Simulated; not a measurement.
## Ligand exchange: BBr2Cl + GeH2(CH3)2 → BHBr2 + GeH(CH3)2Cl

Species: BBr2Cl (dibromo(chloro)borane) `ClB(Br)Br`, singlet; GeH2(CH3)2, singlet; BHBr2 `BrBBr`, singlet; GeH(CH3)2Cl, singlet. The partners trade Cl for H: B–Cl and Ge–H bonds give way to B–H and Ge–Cl.

Shapes, held fixed at every level: PBE0-D4/def2-TZVP. Programs: an electronic-structure code. The zero-point and thermal change to 298 K, harmonic and unscaled (PBE0-D4/def2-TZVP), is +3.5 kJ/mol.

| level | kind | ΔH(298 K) (kJ/mol) | less CCSD(T)/def2-TZVPP |
| --- | --- | --- | --- |
| r2SCAN-D4/def2-TZVPP | meta-GGA | -10.5 | +3.4 |
| B3LYP-D4/def2-TZVPP | global hybrid | -14.4 | -0.5 |
| BHLYP-D4/def2-TZVPP | global hybrid | -20.6 | -6.7 |
| r2SCAN0-D4/def2-TZVPP | global hybrid | -13.6 | +0.3 |
| B2PLYP/def2-TZVPP | double hybrid | -15.1 | -1.2 |
| MP2/def2-TZVPP | perturbation theory | -10.9 | +3.0 |
| CCSD(T)/def2-TZVPP | coupled cluster or CI | -13.9 | 0.0 |

The highest level, CCSD(T)/def2-TZVPP, gives ΔH(298 K) = -13.9 kJ/mol; the levels span -20.6 to -10.5. The column of differences is taken from that level and isn't an error. No measured value is set beside it here. Relativity is left out for Br, Ge. Outer-core shells of Br, Ge are correlated, in sets that cover them unevenly.

Run times: 28 timed runs behind this (inputs of 4 to 11 atoms) took 1.4 s to 4.2 min of wall time each (median 4.9 s), on 2 to 4 threads of Arm Neoverse V1 or Arm Neoverse V2 (where recorded), plus one NVIDIA H100 GPU for one of the runs. Some hosts and some GPUs were shared, so the times are rough. The program was a development build.
